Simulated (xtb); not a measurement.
Intended: ClGa, singlet, geometry from GFN2-xTB (such geometries of metal compounds can be far from the true shape), GFN2-xTB with ALPB(water) (xtb 6.7.1).

Here is a job for xtb.
```
$ xtb mol.xyz --gfn 2 --chrg 0 --uhf 0 --alpb water --json

# file mol.xyz
3

Ga   -0.00000000   -0.00000000   -0.76826451
Cl    0.00000000    0.00000000    1.40095293
Cl    0.00000000    0.00000000    1.40095293
```

Output, abridged:

```
   ID    Z sym.   atoms
    1   31 Ga     1
    2   17 Cl     2, 3

           -------------------------------------------------
          |                Calculation Setup                |
           -------------------------------------------------

########################################################################
[ERROR] Program stopped due to fatal error
-3- Some atoms in the start geometry are *very* close
-2- XTB REFUSES TO CONTINUE WITH THIS CALCULATION!
-1- Found *very* short distance of  0.000E+00 for Cl2-Cl3
########################################################################
```

Task: Find the mistake and give the fix.

Result: The line of atom 2 was pasted twice. The program stops before any SCF cycle: `-1- Found *very* short distance of  0.000E+00 for Cl2-Cl3`. Mend: delete the second copy.
```diff
 # file mol.xyz
-3
+2
-Cl    0.00000000    0.00000000    1.40095293
```
The mended run converges to -5.84497 Eh.
